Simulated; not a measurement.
**Molecular dynamics of CH6BOSi, charge +1**

input.yaml

```yaml
crystal:
  periodic: [false, false, false]
  atoms:
    - { symbol: C, position_ang: [-0.822993, 1.615508, -0.94747] }
    - { symbol: O, position_ang: [-0.5071, 0.395472, -1.067176] }
    - { symbol: B, position_ang: [0.380772, -0.639247, -0.584088] }
    - { symbol: Si, position_ang: [0.201338, -1.352134, 1.206596] }
    - { symbol: H, position_ang: [-1.646656, 1.977185, -1.557702] }
    - { symbol: H, position_ang: [-0.272997, 2.264247, -0.261807] }
    - { symbol: H, position_ang: [1.223585, -0.970824, -1.348078] }
    - { symbol: H, position_ang: [1.158196, -2.400365, 1.63495] }
    - { symbol: H, position_ang: [-0.844646, -0.830716, 2.128303] }
    - { symbol: H, position_ang: [1.130501, -0.059135, 0.796484] }
total_charge: 1
basis:
  gaussian: { orbitals: "6-31G" }
hamiltonian:
  xc: r2scan
  dispersion: d4
md:
  timestep: 0.5
  n_steps: 200
  ensemble: nve
  temperature: 100.0
  initial_velocities: maxwell_boltzmann
  seed: 8112
```

Launched with:

```bash
$ dft run input.yaml --threads 1 --pin off --max-ram 2048MiB --backend cpu --events-out ev --progress --plain --runs-dir out
```

It starts at the highest image of a converged band, a first-order saddle point between two minima.

Output, in part (one step line in 3, the closing report, with atoms numbered from 0):

```
md step     0: t =     0.00 fs  T =   100.0 K  F+E_penalty+E_count = -11720.86656948 eV  E_kin = 0.103408 eV  conserved = -11720.76316149 eV  (25 SCF iters)
md step     3: t =     1.50 fs  T =    85.5 K  F+E_penalty+E_count = -11720.85139721 eV  E_kin = 0.088449 eV  conserved = -11720.76294869 eV  (22 SCF iters)
md step     6: t =     3.00 fs  T =    66.1 K  F+E_penalty+E_count = -11720.83116083 eV  E_kin = 0.068374 eV  conserved = -11720.76278707 eV  (23 SCF iters)
md step     9: t =     4.50 fs  T =    60.0 K  F+E_penalty+E_count = -11720.82497987 eV  E_kin = 0.062010 eV  conserved = -11720.76296952 eV  (22 SCF iters)
md step    12: t =     6.00 fs  T =    49.9 K  F+E_penalty+E_count = -11720.81450425 eV  E_kin = 0.051570 eV  conserved = -11720.76293412 eV  (23 SCF iters)
md step    15: t =     7.50 fs  T =    38.3 K  F+E_penalty+E_count = -11720.80243235 eV  E_kin = 0.039642 eV  conserved = -11720.76279002 eV  (23 SCF iters)
md step    18: t =     9.00 fs  T =    40.8 K  F+E_penalty+E_count = -11720.80502111 eV  E_kin = 0.042150 eV  conserved = -11720.76287136 eV  (23 SCF iters)
md step    21: t =    10.50 fs  T =    48.0 K  F+E_penalty+E_count = -11720.81266938 eV  E_kin = 0.049655 eV  conserved = -11720.76301431 eV  (25 SCF iters)
md step    24: t =    12.00 fs  T =    45.8 K  F+E_penalty+E_count = -11720.81020470 eV  E_kin = 0.047333 eV  conserved = -11720.76287195 eV  (22 SCF iters)
md step    27: t =    13.50 fs  T =    48.4 K  F+E_penalty+E_count = -11720.81289659 eV  E_kin = 0.050062 eV  conserved = -11720.76283470 eV  (21 SCF iters)
md step    30: t =    15.00 fs  T =    59.6 K  F+E_penalty+E_count = -11720.82467683 eV  E_kin = 0.061680 eV  conserved = -11720.76299682 eV  (22 SCF iters)
md step    33: t =    16.50 fs  T =    63.2 K  F+E_penalty+E_count = -11720.82826472 eV  E_kin = 0.065352 eV  conserved = -11720.76291304 eV  (22 SCF iters)
md step    36: t =    18.00 fs  T =    66.8 K  F+E_penalty+E_count = -11720.83186906 eV  E_kin = 0.069061 eV  conserved = -11720.76280803 eV  (22 SCF iters)
md step    39: t =    19.50 fs  T =    81.6 K  F+E_penalty+E_count = -11720.84731058 eV  E_kin = 0.084382 eV  conserved = -11720.76292864 eV  (22 SCF iters)
md step    42: t =    21.00 fs  T =    94.1 K  F+E_penalty+E_count = -11720.86034050 eV  E_kin = 0.097301 eV  conserved = -11720.76303937 eV  (23 SCF iters)
md step    45: t =    22.50 fs  T =    93.0 K  F+E_penalty+E_count = -11720.85901304 eV  E_kin = 0.096121 eV  conserved = -11720.76289218 eV  (22 SCF iters)
md step    48: t =    24.00 fs  T =    93.4 K  F+E_penalty+E_count = -11720.85940351 eV  E_kin = 0.096541 eV  conserved = -11720.76286298 eV  (23 SCF iters)
md step    51: t =    25.50 fs  T =    99.8 K  F+E_penalty+E_count = -11720.86614871 eV  E_kin = 0.103200 eV  conserved = -11720.76294888 eV  (23 SCF iters)
md step    54: t =    27.00 fs  T =   104.4 K  F+E_penalty+E_count = -11720.87079513 eV  E_kin = 0.107921 eV  conserved = -11720.76287425 eV  (23 SCF iters)
md step    57: t =    28.50 fs  T =   114.3 K  F+E_penalty+E_count = -11720.88103721 eV  E_kin = 0.118195 eV  conserved = -11720.76284251 eV  (23 SCF iters)
md step    60: t =    30.00 fs  T =   132.5 K  F+E_penalty+E_count = -11720.89997430 eV  E_kin = 0.137007 eV  conserved = -11720.76296721 eV  (23 SCF iters)
md step    63: t =    31.50 fs  T =   144.6 K  F+E_penalty+E_count = -11720.91257883 eV  E_kin = 0.149560 eV  conserved = -11720.76301920 eV  (29 SCF iters)
md step    66: t =    33.00 fs  T =   145.5 K  F+E_penalty+E_count = -11720.91331059 eV  E_kin = 0.150419 eV  conserved = -11720.76289124 eV  (23 SCF iters)
md step    69: t =    34.50 fs  T =   147.7 K  F+E_penalty+E_count = -11720.91565908 eV  E_kin = 0.152725 eV  conserved = -11720.76293398 eV  (23 SCF iters)
md step    72: t =    36.00 fs  T =   147.6 K  F+E_penalty+E_count = -11720.91559795 eV  E_kin = 0.152580 eV  conserved = -11720.76301790 eV  (23 SCF iters)
md step    75: t =    37.50 fs  T =   136.1 K  F+E_penalty+E_count = -11720.90366762 eV  E_kin = 0.140735 eV  conserved = -11720.76293283 eV  (24 SCF iters)
md step    78: t =    39.00 fs  T =   122.6 K  F+E_penalty+E_count = -11720.88965176 eV  E_kin = 0.126801 eV  conserved = -11720.76285051 eV  (23 SCF iters)
md step    81: t =    40.50 fs  T =   117.0 K  F+E_penalty+E_count = -11720.88392592 eV  E_kin = 0.121033 eV  conserved = -11720.76289340 eV  (23 SCF iters)
md step    84: t =    42.00 fs  T =   114.9 K  F+E_penalty+E_count = -11720.88179797 eV  E_kin = 0.118848 eV  conserved = -11720.76294977 eV  (24 SCF iters)
md step    87: t =    43.50 fs  T =   109.9 K  F+E_penalty+E_count = -11720.87661582 eV  E_kin = 0.113697 eV  conserved = -11720.76291883 eV  (23 SCF iters)
md step    90: t =    45.00 fs  T =   104.3 K  F+E_penalty+E_count = -11720.87073999 eV  E_kin = 0.107817 eV  conserved = -11720.76292318 eV  (24 SCF iters)
md step    93: t =    46.50 fs  T =    98.7 K  F+E_penalty+E_count = -11720.86493103 eV  E_kin = 0.102038 eV  conserved = -11720.76289278 eV  (22 SCF iters)
md step    96: t =    48.00 fs  T =    96.5 K  F+E_penalty+E_count = -11720.86265404 eV  E_kin = 0.099773 eV  conserved = -11720.76288137 eV  (22 SCF iters)
md step    99: t =    49.50 fs  T =    99.3 K  F+E_penalty+E_count = -11720.86557844 eV  E_kin = 0.102677 eV  conserved = -11720.76290138 eV  (24 SCF iters)
md step   102: t =    51.00 fs  T =   105.0 K  F+E_penalty+E_count = -11720.87149024 eV  E_kin = 0.108582 eV  conserved = -11720.76290804 eV  (23 SCF iters)
md step   105: t =    52.50 fs  T =   112.9 K  F+E_penalty+E_count = -11720.87962953 eV  E_kin = 0.116728 eV  conserved = -11720.76290154 eV  (23 SCF iters)
md step   108: t =    54.00 fs  T =   123.5 K  F+E_penalty+E_count = -11720.89063061 eV  E_kin = 0.127699 eV  conserved = -11720.76293148 eV  (23 SCF iters)
md step   111: t =    55.50 fs  T =   132.6 K  F+E_penalty+E_count = -11720.90011613 eV  E_kin = 0.137132 eV  conserved = -11720.76298366 eV  (23 SCF iters)
md step   114: t =    57.00 fs  T =   135.5 K  F+E_penalty+E_count = -11720.90297510 eV  E_kin = 0.140074 eV  conserved = -11720.76290137 eV  (23 SCF iters)
md step   117: t =    58.50 fs  T =   139.5 K  F+E_penalty+E_count = -11720.90718042 eV  E_kin = 0.144270 eV  conserved = -11720.76291043 eV  (23 SCF iters)
md step   120: t =    60.00 fs  T =   144.1 K  F+E_penalty+E_count = -11720.91194310 eV  E_kin = 0.148974 eV  conserved = -11720.76296866 eV  (22 SCF iters)
md step   123: t =    61.50 fs  T =   143.1 K  F+E_penalty+E_count = -11720.91086744 eV  E_kin = 0.147958 eV  conserved = -11720.76290972 eV  (22 SCF iters)
md step   126: t =    63.00 fs  T =   143.1 K  F+E_penalty+E_count = -11720.91081935 eV  E_kin = 0.147972 eV  conserved = -11720.76284705 eV  (22 SCF iters)
md step   129: t =    64.50 fs  T =   150.8 K  F+E_penalty+E_count = -11720.91883271 eV  E_kin = 0.155894 eV  conserved = -11720.76293899 eV  (22 SCF iters)
md step   132: t =    66.00 fs  T =   155.7 K  F+E_penalty+E_count = -11720.92403678 eV  E_kin = 0.161021 eV  conserved = -11720.76301560 eV  (22 SCF iters)
md step   135: t =    67.50 fs  T =   150.8 K  F+E_penalty+E_count = -11720.91880357 eV  E_kin = 0.155916 eV  conserved = -11720.76288785 eV  (22 SCF iters)
md step   138: t =    69.00 fs  T =   148.6 K  F+E_penalty+E_count = -11720.91661007 eV  E_kin = 0.153709 eV  conserved = -11720.76290140 eV  (23 SCF iters)
md step   141: t =    70.50 fs  T =   149.2 K  F+E_penalty+E_count = -11720.91728074 eV  E_kin = 0.154320 eV  conserved = -11720.76296068 eV  (23 SCF iters)
md step   144: t =    72.00 fs  T =   146.5 K  F+E_penalty+E_count = -11720.91439300 eV  E_kin = 0.151512 eV  conserved = -11720.76288136 eV  (23 SCF iters)
md step   147: t =    73.50 fs  T =   149.0 K  F+E_penalty+E_count = -11720.91694593 eV  E_kin = 0.154121 eV  conserved = -11720.76282474 eV  (22 SCF iters)
md step   150: t =    75.00 fs  T =   162.7 K  F+E_penalty+E_count = -11720.93117200 eV  E_kin = 0.168243 eV  conserved = -11720.76292927 eV  (22 SCF iters)
md step   153: t =    76.50 fs  T =   176.3 K  F+E_penalty+E_count = -11720.94526812 eV  E_kin = 0.182303 eV  conserved = -11720.76296522 eV  (23 SCF iters)
md step   156: t =    78.00 fs  T =   187.1 K  F+E_penalty+E_count = -11720.95631778 eV  E_kin = 0.193487 eV  conserved = -11720.76283115 eV  (22 SCF iters)
md step   159: t =    79.50 fs  T =   207.3 K  F+E_penalty+E_count = -11720.97728648 eV  E_kin = 0.214334 eV  conserved = -11720.76295293 eV  (26 SCF iters)
md step   162: t =    81.00 fs  T =   223.5 K  F+E_penalty+E_count = -11720.99423880 eV  E_kin = 0.231164 eV  conserved = -11720.76307434 eV  (22 SCF iters)
md step   165: t =    82.50 fs  T =   222.1 K  F+E_penalty+E_count = -11720.99263808 eV  E_kin = 0.229699 eV  conserved = -11720.76293909 eV  (22 SCF iters)
md step   168: t =    84.00 fs  T =   217.1 K  F+E_penalty+E_count = -11720.98738981 eV  E_kin = 0.224520 eV  conserved = -11720.76287005 eV  (22 SCF iters)
md step   171: t =    85.50 fs  T =   216.3 K  F+E_penalty+E_count = -11720.98668955 eV  E_kin = 0.223684 eV  conserved = -11720.76300531 eV  (22 SCF iters)
md step   174: t =    87.00 fs  T =   205.9 K  F+E_penalty+E_count = -11720.97585616 eV  E_kin = 0.212868 eV  conserved = -11720.76298823 eV  (22 SCF iters)
md step   177: t =    88.50 fs  T =   189.0 K  F+E_penalty+E_count = -11720.95820547 eV  E_kin = 0.195428 eV  conserved = -11720.76277742 eV  (22 SCF iters)
md step   180: t =    90.00 fs  T =   187.1 K  F+E_penalty+E_count = -11720.95639702 eV  E_kin = 0.193515 eV  conserved = -11720.76288241 eV  (22 SCF iters)
md step   183: t =    91.50 fs  T =   190.8 K  F+E_penalty+E_count = -11720.96027515 eV  E_kin = 0.197293 eV  conserved = -11720.76298214 eV  (26 SCF iters)
md step   186: t =    93.00 fs  T =   190.0 K  F+E_penalty+E_count = -11720.95924170 eV  E_kin = 0.196437 eV  conserved = -11720.76280497 eV  (22 SCF iters)
md step   189: t =    94.50 fs  T =   203.5 K  F+E_penalty+E_count = -11720.97321865 eV  E_kin = 0.210451 eV  conserved = -11720.76276787 eV  (23 SCF iters)
md step   192: t =    96.00 fs  T =   234.8 K  F+E_penalty+E_count = -11721.00577115 eV  E_kin = 0.242762 eV  conserved = -11720.76300925 eV  (27 SCF iters)
md step   195: t =    97.50 fs  T =   256.4 K  F+E_penalty+E_count = -11721.02824656 eV  E_kin = 0.265168 eV  conserved = -11720.76307838 eV  (27 SCF iters)
md step   198: t =    99.00 fs  T =   261.1 K  F+E_penalty+E_count = -11721.03282748 eV  E_kin = 0.269949 eV  conserved = -11720.76287850 eV  (27 SCF iters)
md step   200: t =   100.00 fs  T =   265.4 K  F+E_penalty+E_count = -11721.03732552 eV  E_kin = 0.274425 eV  conserved = -11720.76290011 eV  (26 SCF iters)
Total energy: -11721.03733451 eV, -430.7401772387 hartree
Atom 0 at    -0.784664     1.607241    -1.082634 Å, force    -0.850072    -0.760119    -0.127585 eV/Å
Atom 1 at    -0.628839     0.369140    -0.868255 Å, force     0.089911     0.356556    -0.154092 eV/Å
Atom 2 at     0.670743    -0.423873    -0.473116 Å, force    -0.534529    -0.311903    -0.117683 eV/Å
Atom 3 at     0.149727    -1.391924     1.176853 Å, force     0.478813    -0.150576     0.142529 eV/Å
Atom 4 at    -1.798010     1.917047    -1.365813 Å, force     0.315339     0.082764     0.074322 eV/Å
Atom 5 at     0.028345     2.300063    -0.978745 Å, force     0.555824     0.457615    -0.013137 eV/Å
Atom 6 at     0.718180    -1.372810    -1.251211 Å, force    -0.095591     0.052799     0.125331 eV/Å
Atom 7 at     1.121278    -2.393439     1.761851 Å, force    -0.284142     0.128724    -0.017363 eV/Å
Atom 8 at    -1.195148    -1.357435     1.864346 Å, force     0.163488    -0.105588    -0.103322 eV/Å
Atom 9 at     1.677160     0.202317    -0.546368 Å, force     0.160958     0.249728     0.191001 eV/Å
Dipole moment:    -0.191500     0.346994     0.238243 e Å
```

All steps were run. The conserved energy stayed within 0.042 meV per atom of its start (net change 0.026 meV per atom), so the integration is sound. The system heated up, since it started high on the potential surface and ran downhill. A run of 0.1 ps of so small a system gives no equilibrium averages. The orbitals stay closed-shell, which can raise the energy where a bond breaks towards radicals; this wasn't checked here. Limits of this set-up: no polarisation functions, the dipole of an ion depends on the origin.

The step under study would form B3–H10 and break Si4–H10. These pairs go: B3–H10 1.67 → 1.19 Å, Si4–H10 1.64 → 2.80 Å. In the last frame they stand as after the step (other bonds may differ from the relaxed reactants and products). It ends as one piece, CH6BOSi (total charge +1). Pairs count as bonded within 1.25 times the sum of covalent radii (0.12 Å more for H–H).

Last frame:

```xyz
10
Properties=species:S:1:pos:R:3
C -0.785 1.607 -1.083
O -0.629 0.369 -0.868
B 0.671 -0.424 -0.473
Si 0.150 -1.392 1.177
H -1.798 1.917 -1.366
H 0.028 2.300 -0.979
H 0.718 -1.373 -1.251
H 1.121 -2.393 1.762
H -1.195 -1.357 1.864
H 1.677 0.202 -0.546
```

Run time: 11 min on 1 thread of Arm Neoverse V2 (shared host), peak memory 0.12 GiB.
